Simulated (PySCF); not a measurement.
F$_{4}$MoO, charge +1, doublet, geometry from GFN2-xTB (such geometries of metal compounds can be far from the true shape) (the multiplicity is a formal guess) (core potentials on Mo).

PySCF was given this input:
```python
from pyscf import gto, scf, dft

mol = gto.M(
    atom='''
Mo    0.047004   -0.025919    0.044290
O     1.177714   -0.649422    1.109724
F    -1.151938    0.635209   -1.085436
F     0.024902    1.543591    0.788292
F     1.035474   -0.292906   -1.358933
F    -1.174645   -1.187673    0.462968
''',
    basis='def2-tzvp',
    ecp={'Mo': 'def2-tzvp'},
    charge=1,
    spin=1,
    verbose=4,
)

mf = dft.UKS(mol)
mf.xc = 'b3lyp'
mf = mf.density_fit(auxbasis='def2-universal-jkfit')
mf.kernel()
mf.analyze()
```

### Question
Predict the <S^2> from DF-B3LYP/def2-TZVP in PySCF.

### Answer
0.763

### Question
Give the number of basis functions at the level DF-B3LYP/def2-TZVP.

### Answer
195

### Question
What is the computed nuclear repulsion energy (DF-B3LYP/def2-TZVP)?

### Answer
341.5329 Eh

### Question
Give the total energy at the level DF-B3LYP/def2-TZVP.

### Answer
-542.7276 Eh

These values belong to the state on which the SCF converged, which isn't shown to be the lowest.
